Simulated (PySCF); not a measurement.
**Electronic structure of At⁺ (astatine, charge +1) at the UHF level**

Configuration: [Xe] 4f14 5d10 6s2 6p4, high-spin 3P determinant. Computed with PySCF 2.14 in aug-cc-pVQZ-PP with ECP60MDF (7s7p5d3f2g, 92 functions), with scalar relativity through the core potential.

| Property | Result |
| --- | --- |
| Total energy | -261.031549 hartree |
| One-electron energy | -446.4373 hartree |
| Hartree (Coulomb) energy | 203.5239 hartree |
| Exchange energy | -18.1182 hartree |
| ⟨S²⟩ | 2.0098 |
| ⟨L²⟩ | 2.040 |
| Sum of ⟨r⟩ | 32.31 bohr |
| Sum of ⟨r²⟩ | 57.74 bohr² |
| Traceless quadrupole moment −½Σ⟨3z² − r²⟩ along its main axis | -2.58 e·bohr² |

```tsv
shell	electrons	mean orbital energy (hartree)	spread (hartree)	rms radius, mean of both spins (bohr)
5s α	1	-8.14972	0	0.851
5s β	1	-8.13362	0	0.851
5p α	3	-5.43774	0.02371	0.960
5p β	3	-5.42475	0.00537	0.960
5d α	5	-2.15927	0.02779	1.20
5d β	5	-2.14455	0.01387	1.20
6s α	1	-1.31895	0	2.09
6s β	1	-1.14920	0	2.09
6p α	3	-0.71069	0.05665	2.63
6p β	1	-0.63566	0	2.63
```

Energies and moments cover only the electrons outside the core potential. Spin-orbit coupling is strong in this species (close to jj coupling), so the high-spin LS determinant is a model state, not a physical level.
